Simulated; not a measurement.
A geometry optimisation was started from the structure below. Mo(O)F3, multiplicity 4.

```xyz
5

Mo     0.0506    -0.0491    -0.0977
O      1.1543     0.0211    -1.2898
F      1.1316    -0.3156     1.3091
F     -1.3852    -0.4754    -0.9682
F     -0.9512     0.8190     1.0467
```
Charge 0, spin multiplicity 4.

The numbers are results of PBE0/def2-TZVP with def2 ECPs, unrestricted, not measurements.

After 19 energy evaluations the energy has fallen by 260.2 kJ/mol and the intended bonds are there, in a shape that is four-coordinate with largest angles of 116° and 116°. The end point (Cs): minimum.

Final geometry:
```xyz
5

Mo    -0.1784     0.0255     0.0166
O      1.3632     0.3832    -1.0587
F      1.1582    -0.8336     0.9695
F     -1.4299    -1.0761    -0.7626
F     -0.9130     1.5010     0.8354
```

At this level the state lies 303.3 kJ/mol above the end found at multiplicity 2. At the end point <S²> = 3.76. Spin–orbit coupling is left out, which matters for heavy atoms. Bonds are judged by distance (1.2 times the sum of covalent radii, 1.32 for bridging hydrogen, 1.5 where pieces are held stiffly; atoms across a flat four-ring of two O, N, S or halogen bridges, and doubly bridged s-block atoms, are not joined).
